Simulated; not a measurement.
Reactions of CH7ClO2Si2, SMILES `O[SiH](O)C[SiH2]Cl`.

Program: an electronic-structure code. Geometries: PBE0-D4/def2-TZVP. ΔE: electronic, gas phase. CCSD(T)/CBS is the MP2 limit (def2-TZVPP, def2-QZVPP) plus CCSD(T) − MP2 in def2-TZVPP, frozen cores. This one scheme is used for every species. For Ge outer-core shells are correlated without core-valence functions, which leaves a few kJ/mol of doubt a bond. Scalar relativity is left out up to krypton. One conformer a species, not always the lowest.

Problem. Order these by ΔE at CCSD(T)/CBS, lowest first. (Estimate.)
A. `O[SiH](O)C[SiH2]Cl` + H₂ → `O[SiH2]O` + `C[SiH2]Cl`
B. `O[SiH](O)C[SiH2]Cl` + `[NH2][GeH2][OH]` → `[OH][GeH2][NH][SiH](O)O` + `C[SiH2]Cl`
C. `O[SiH](O)C[SiH2]Cl` → `C[SiH](O)O` + `[SiH]Cl`
D. `O[SiH](O)C[SiH2]Cl` + `CN(C)BN` → `CN(C)[SiH](O)O` + `NBC[SiH2]Cl`
E. `O[SiH](O)C[SiH2]Cl` + H–F → `O[SiH](O)C[SiH2]F` + HCl
F. `O[SiH](O)C[SiH2]Cl` + `N[Si](F)(F)F` → `O[SiH](O)N[Si](F)(F)F` + `C[SiH2]Cl`
G. `O[SiH](O)C[SiH2]Cl` + NH₃ → `NC[SiH2]Cl` + `O[SiH2]O`
H. `O[SiH](O)C[SiH2]Cl` + `N[Si](F)(F)Cl` → `F[Si](F)(Cl)N[SiH2]Cl` + `C[SiH](O)O`

Solution. B (-80.0 kJ/mol), F (-61.9 kJ/mol), H (-45.6 kJ/mol), E (-33.6 kJ/mol), A (+4.3 kJ/mol), D (+35.2 kJ/mol), G (+121.0 kJ/mol), C (+216.9 kJ/mol).

Largest T1 diagnostic: 0.013, for `[SiH]Cl`.

Wall times of runs on species here: PBE0-D4/def2-TZVP vibrational analysis (14 runs), 0.15 s to 4.2 min each. They ran on 2 to 4 threads of various AMD EPYC, Arm Neoverse and Intel Xeon processors (where recorded), plus one NVIDIA H100 GPU for 2 of the runs. Some shared hosts and GPUs; development build.
